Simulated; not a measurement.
Input (BHLYP/def2-TZVPD):

Input:
```yaml
crystal:
  periodic: [false, false, false]
  atoms:
    - {symbol: Nb, position_ang: [0.17153668, -0.14984206, 0.18304385]}
    - {symbol: O, position_ang: [0.61028280, 0.54759419, -1.31895152]}
    - {symbol: O, position_ang: [-1.48940826, 0.22034638, 0.38085181]}
basis:
  gaussian:
    orbitals: def2-TZVPD
hamiltonian:
  xc: {name: BHLYP}
magnetization: {spin_polarized: true, initial_magnetization: 1}
output: {forces: true}
```

Output:

```
Functional definition: BHLYP
integrals: 0.04 GiB planned
854 factors; their error is unknown
mean field: 0.48 GiB planned
mean field evaluation 1: about -5624.0072 eV, gradient 6.9e1 eV
mean field evaluation 2: about -5354.0164 eV, gradient 2.5e2 eV
mean field evaluation 4: about -5641.5768 eV, gradient 4.8e0 eV
mean field evaluation 8: about -5641.6820 eV, gradient 1.5e-1 eV
mean field evaluation 16: about -5641.7588 eV, gradient 3.3e-3 eV
mean field evaluation 32: about -5641.6776 eV, gradient 2.0e0 eV
mean field -5641.75879222 eV, -207.3308114925 hartree, gradient 3.5e-5 eV, S^2 0.758199; 3 other end points of the search recorded, 0 dependent functions left out
the calculation of the forces begins
reference -5641.75894294 eV, -207.3308170313 hartree; 15, 14 occupied and 105, 106 virtual orbitals, 854 factors
Total energy: -5641.75894294 eV, -207.3308170313 hartree
Atom 0 at     0.171537    -0.149842     0.183044 Å, force    -0.869416     0.759459    -0.927739 eV/Å
Atom 1 at     0.610283     0.547594    -1.318952 Å, force    -0.123513    -0.466731     0.915776 eV/Å
Atom 2 at    -1.489408     0.220346     0.380852 Å, force     0.992928    -0.292728     0.011962 eV/Å
Dipole moment:     0.732212    -0.639607     0.781331 e Å
```

The spin state was set by rule; other spins were not relaxed.
